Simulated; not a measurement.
Results of a calculation; reference values are marked as such.
Effect of the nuclear size on neutral californium, [Rn] 5f10 7s2. Level of theory: Dirac Kohn-Sham, BLYP, spin-unpolarised, spherical densities, finite nucleus; open shells are shared between the two j in proportion to 2j + 1; Fermi nuclear charge, rms radius 5.84 fm (a radial shooting solver on a logarithmic mesh with Libxc functionals). The rms radius is varied about that value; shifts are against it.

| rms radius (fm) | total energy shift (eV) | density at nucleus (e/bohr^3) | 1s1/2 shift (meV) | 2s1/2 shift (meV) | 6s1/2 shift (meV) | 6p1/2 shift (meV) | 7s1/2 shift (meV) | 5f7/2 shift (meV) | 7p1/2 (empty) shift (meV) |
|---|---|---|---|---|---|---|---|---|---|
| 5.0838 | -160 | 1.127e+07 | -60500 | -10900 | -35.9 | 0.057 | -1.64 | 5.03 | 0.922 |
| 5.5864 | -54.9 | 1.059e+07 | -20800 | -3750 | -12.3 | 0.017 | -0.564 | 1.73 | 0.317 |
| 5.8435 | 0 | 1.028e+07 | 0.000 | 0.000 | 0.000 | 0.000 | 0.000 | 0.000 | 0.000 |
| 6.0246 | 39.2 | 1.008e+07 | 14900 | 2670 | 8.81 | -0.011 | 0.402 | -1.23 | -0.226 |
| 6.8252 | 217 | 9.277e+06 | 82400 | 14800 | 48.8 | -0.045 | 2.23 | -6.84 | -1.25 |

Slopes of the eigenvalues against <r^2> in GHz/fm^2, as finite differences over the two radii next to the reference (eigenvalue slopes, not the field-shift constants of lines): 1s1/2 1700000, 2s1/2 305000, 6s1/2 1010, 6p1/2 -1.32, 7s1/2 45.9, 5f7/2 -141, 7p1/2 (empty) -25.8.

Run times: 5 timed runs behind this took 0.36 to 0.37 s of wall time each (median 0.36 s), on one thread (processor not recorded).
